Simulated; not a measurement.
Kinetic energies: the exact non-interacting value of the Kohn-Sham orbitals and orbital-free approximations, in hartree. Species: Ca [Ar] 4s2; Ac2+ [Rn] 7s1. Calculated with a radial shooting solver on a logarithmic mesh with Libxc functionals: non-relativistic Kohn-Sham, exchange-only LDA, spin-polarised, spherical densities, point nucleus. Every spin shell is full or empty, so the densities are truly spherical. Functionals are evaluated on that one density, not self-consistently.

functional           Ca     Ac2+
exact           674.160  23706.6
Thomas-Fermi     627.25    22652
von Weizsacker   381.37   8092.2
TF + vW          1008.6    30745
TF + vW/9        669.63    23552
TF + vW/5        703.53    24271
LC94             674.59    23715
APBEK            675.38    23720
revAPBEK         677.48    23751
Perdew 92        669.71    23553
Thakkar          672.62    23518
Pearson          664.59    23518
LKT              861.79    27330
PG1              824.74    26528
DePristo-Kress   674.10    23662
Ernzerhof        673.11    23598

Cost: of two timed runs behind this, the shorter took 0.13 s of wall time and the longer 0.28 s, on one thread (processor not recorded).
